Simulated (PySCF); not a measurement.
Al2(mu-OMe)2(OH)4 (C2H10Al2O6), SMILES C[O][Al]([OH])[OH].C[O][Al]([OH])[OH] (of the two monomers; the molecule is their bridged dimer), neutral, multiplicity 1.

The structure is a stationary point at PBE0-D3(BJ)/def2-SVP. The isomer is the one that the SMILES or the coordinates give; other isomers of the formula were not compared. One conformer was computed; it need not be the lowest.

Computed with TDA-LC-ωPBE/def2-SVP (PySCF).

Vertical excitations. Gas-phase values at a fixed geometry. State labels are in the subgroup Ci.

```
state  symmetry  energy (eV)  λ (nm)      f                                                                  main pairs
-----  --------  -----------  ------  -----  --------------------------------------------------------------------------
S1           Ag         8.05     154  0.000                                          HOMO→LUMO 56 %, HOMO−1→LUMO+1 25 %
S2           Au         8.07     154  0.002                                          HOMO−1→LUMO 55 %, HOMO→LUMO+1 26 %
S3           Ag         8.43     147  0.000                    HOMO−3→LUMO 52 %, HOMO−4→LUMO+1 19 %, HOMO−1→LUMO+3 11 %
S4           Au         8.59     144  0.192     HOMO−2→LUMO 40 %, HOMO−4→LUMO 13 %, HOMO−3→LUMO+1 11 %, HOMO→LUMO+3 6 %
S5           Au         8.64     144  0.211   HOMO−4→LUMO 29 %, HOMO−2→LUMO 23 %, HOMO−3→LUMO+1 13 %, HOMO−8→LUMO+1 7 %
S6           Ag         8.77     141  0.000     HOMO−6→LUMO 27 %, HOMO−2→LUMO+1 27 %, HOMO−8→LUMO 16 %, HOMO−5→LUMO 7 %
S7           Ag         8.96     138  0.000   HOMO−5→LUMO 35 %, HOMO−7→LUMO+1 18 %, HOMO−8→LUMO 16 %, HOMO−7→LUMO+3 7 %
S8           Au         8.97     138  0.145  HOMO−7→LUMO 47 %, HOMO−5→LUMO+1 12 %, HOMO−8→LUMO+1 8 %, HOMO−5→LUMO+3 7 %
S9           Ag         9.12     136  0.000     HOMO−6→LUMO 32 %, HOMO−8→LUMO 18 %, HOMO−5→LUMO 15 %, HOMO−9→LUMO+2 5 %
S10          Au         9.48     131  0.028                                         HOMO−9→LUMO 48 %, HOMO−6→LUMO+2 9 %
T1           Ag         7.54     164      0                                          HOMO→LUMO 48 %, HOMO−1→LUMO+1 26 %
T2           Au         7.55     164      0                                          HOMO−1→LUMO 48 %, HOMO→LUMO+1 26 %
T3           Ag         7.80     159      0   HOMO−3→LUMO 44 %, HOMO−4→LUMO+1 21 %, HOMO−1→LUMO+3 12 %, HOMO→LUMO+5 8 %
T4           Au         7.84     158      0   HOMO−4→LUMO 36 %, HOMO−3→LUMO+1 25 %, HOMO→LUMO+3 12 %, HOMO−1→LUMO+5 9 %
```
Triplets are in the Tamm–Dancoff approximation.
